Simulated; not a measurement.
Trial structure: C2H9ClSi2 (intended: SMILES C[SiH2][SiH2]CCl), all coordinates scaled by 1.20.

```xyz
14

C      2.9623    -0.0704     0.2895
Si     0.9325    -0.9513    -0.0531
Si    -0.8988     1.0056    -0.0271
C     -2.9383     0.1454    -0.3782
Cl    -3.4659    -1.1426     1.2397
H      3.2333     0.8066    -0.6746
H      2.9846     0.5457     1.4694
H      3.8740    -1.0402     0.2773
H      0.5689    -2.1110     1.2258
H      0.8979    -1.7653    -1.6178
H     -0.8626     1.8281     1.5333
H     -0.5244     2.1601    -1.3074
H     -3.8250     1.1348    -0.4607
H     -2.9385    -0.5454    -1.5162
```
Charge 0, spin multiplicity 1.

The numbers are results of PBE0/def2-TZVP, restricted, not measurements.

After 16 energy evaluations the energy has fallen by 181.8 kcal/mol and the intended bonds are there. Against the start: Newly counted as bonds: C1–H6 (1.33 → 1.09 Å), C1–H7 (1.33 → 1.09 Å), C1–H8 (1.33 → 1.09 Å), Si2–Si3 (2.68 → 2.35 Å), Si2–H9 (1.76 → 1.49 Å), Si2–H10 (1.76 → 1.49 Å), Si3–H11 (1.76 → 1.49 Å), Si3–H12 (1.76 → 1.49 Å), and the two C–H bonds of the CH2Cl group, C4–H13 and C4–H14. The end point (C1): minimum.

Final geometry:
```xyz
14

C      2.5624    -0.0761     0.1910
Si     0.8427    -0.8196     0.0577
Si    -0.8007     0.8540     0.0363
C     -2.5159     0.1676    -0.3756
Cl    -2.9938    -1.0669     0.8248
H      2.7647     0.5967    -0.6450
H      2.6713     0.4908     1.1182
H      3.3192    -0.8638     0.1849
H      0.5969    -1.7536     1.1898
H      0.7200    -1.5985    -1.2088
H     -0.8802     1.5551     1.3473
H     -0.4751     1.8738    -1.0062
H     -3.2763     0.9488    -0.3580
H     -2.5351    -0.3082    -1.3564
```

Another start of this set ends 41.3 kcal/mol lower at this level (C[SiH2]C[SiH2]Cl; C1). Bonds are judged by distance (1.2 times the sum of covalent radii, 1.32 for bridging hydrogen, 1.5 where pieces are held stiffly; atoms across a flat four-ring of two O, N, S or halogen bridges, and doubly bridged s-block atoms, are not joined).
